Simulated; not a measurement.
# Molecular dynamics of C2H5AlO

Input:

```yaml
crystal:
  periodic: [false, false, false]
  atoms:
    - { symbol: O, position_ang: [-2.110424, -0.487031, 0.519941] }
    - { symbol: C, position_ang: [-1.071433, 0.007788, 0.946328] }
    - { symbol: C, position_ang: [-0.049658, 0.700931, 0.100785] }
    - { symbol: Al, position_ang: [1.063229, -0.623974, -0.924956] }
    - { symbol: H, position_ang: [-0.79899, -0.077106, 2.044589] }
    - { symbol: H, position_ang: [-0.544567, 1.27438, -0.716] }
    - { symbol: H, position_ang: [0.605377, 1.385911, 0.678708] }
    - { symbol: H, position_ang: [0.87922, -2.190783, -0.692447] }
    - { symbol: H, position_ang: [2.115646, -0.036516, -1.974048] }
basis:
  gaussian: { orbitals: cc-pVDZ }
hamiltonian:
  xc: blyp
  dispersion: d4
md:
  timestep: 0.5
  n_steps: 100
  ensemble: nvt_nose_hoover
  temperature: 400.0
  initial_velocities: maxwell_boltzmann
  seed: 546994
  nose_hoover: { tau: 300.0, chain_length: 5 }
scf:
  lower_state_search: "off"
```

Run as:

```bash
$ dft run input.yaml --threads 1 --pin off --max-ram 2048MiB --backend cpu --events-out ev --progress --plain --runs-dir out
```

It starts from a relaxed structure.

Output, in part (step lines, the closing report, with atoms numbered from 0):

```
md step     0: t =     0.00 fs  T =   400.0 K  F+E_penalty+E_count = -10797.59505111 eV  E_kin = 0.361928 eV  conserved = -10797.23312311 eV  (18 SCF iters)
[... lines left out ...]
Total energy: -10797.45217593 eV, -396.7990486896 hartree
Atom 0 at    -2.048682    -0.499526     0.475681 Å, force    -0.718979    -0.547817     0.297582 eV/Å
Atom 1 at    -1.091342     0.053292     0.993643 Å, force     0.282704     0.193001    -0.385337 eV/Å
Atom 2 at    -0.037723     0.654924     0.124221 Å, force     0.181270     0.227884     0.570927 eV/Å
Atom 3 at     1.038533    -0.615696    -0.930270 Å, force     0.150314    -1.357670     0.152947 eV/Å
Atom 4 at    -0.976765     0.163006     2.108659 Å, force     0.004944    -0.112812     0.148902 eV/Å
Atom 5 at    -0.629747     1.103067    -0.685247 Å, force    -0.008708     0.474700    -0.527265 eV/Å
Atom 6 at     0.583152     1.430520     0.616800 Å, force     0.041665     0.056442    -0.025798 eV/Å
Atom 7 at     0.912812    -2.276440    -0.780669 Å, force    -0.080628     0.812600    -0.017420 eV/Å
Atom 8 at     2.143340    -0.081526    -1.917047 Å, force     0.147419     0.253673    -0.214539 eV/Å
Dipole moment:     0.353060     0.345849     0.080495 e Å
```

The steps, from the saved trajectory:

| time (fs) | T (K) | potential energy less start (eV) | conserved less start (meV/atom) |
| --- | --- | --- | --- |
| 0.0 | 400 | 0.000 | 0.00 |
| 1.5 | 321 | 0.073 | 0.10 |
| 3.0 | 211 | 0.173 | 0.21 |
| 4.5 | 195 | 0.186 | 0.11 |
| 6.0 | 181 | 0.199 | 0.12 |
| 7.5 | 164 | 0.215 | 0.17 |
| 9.0 | 197 | 0.185 | 0.15 |
| 10.5 | 246 | 0.140 | 0.06 |
| 12.0 | 204 | 0.178 | 0.06 |
| 13.5 | 98 | 0.276 | 0.22 |
| 15.0 | 104 | 0.270 | 0.17 |
| 16.5 | 174 | 0.205 | 0.08 |
| 18.0 | 192 | 0.189 | 0.11 |
| 19.5 | 183 | 0.198 | 0.15 |
| 21.0 | 192 | 0.190 | 0.14 |
| 22.5 | 203 | 0.179 | 0.09 |
| 24.0 | 171 | 0.209 | 0.15 |
| 25.5 | 171 | 0.210 | 0.19 |
| 27.0 | 240 | 0.146 | 0.07 |
| 28.5 | 246 | 0.141 | 0.09 |
| 30.0 | 196 | 0.187 | 0.16 |
| 31.5 | 181 | 0.200 | 0.17 |
| 33.0 | 211 | 0.173 | 0.11 |
| 34.5 | 220 | 0.165 | 0.09 |
| 36.0 | 204 | 0.180 | 0.19 |
| 37.5 | 258 | 0.131 | 0.11 |
| 39.0 | 296 | 0.096 | 0.03 |
| 40.5 | 229 | 0.158 | 0.13 |
| 42.0 | 154 | 0.227 | 0.19 |
| 43.5 | 151 | 0.229 | 0.16 |
| 45.0 | 189 | 0.193 | 0.09 |
| 46.5 | 187 | 0.196 | 0.11 |
| 48.0 | 178 | 0.205 | 0.19 |
| 49.5 | 233 | 0.154 | 0.07 |

All steps were run. The conserved energy stayed within 0.24 meV per atom of its start (net change 0.044 meV per atom), so the integration is sound. The mean temperature of the second half is 48 % below the set value. A run of 0.05 ps of so small a system gives no equilibrium averages.

The same pairs are bonded in the first frame and the last. Pairs count as bonded within 1.25 times the sum of covalent radii (0.12 Å more for H–H).

Last frame:

```xyz
9
Properties=species:S:1:pos:R:3
O -2.049 -0.499 0.476
C -1.091 0.053 0.994
C -0.038 0.655 0.124
Al 1.038 -0.616 -0.930
H -0.977 0.163 2.109
H -0.630 1.103 -0.685
H 0.583 1.431 0.617
H 0.913 -2.276 -0.781
H 2.143 -0.082 -1.917
```

Time of the run: 2.8 min on 1 thread of Arm Neoverse V1, with other jobs on the host, peak memory 0.11 GiB.
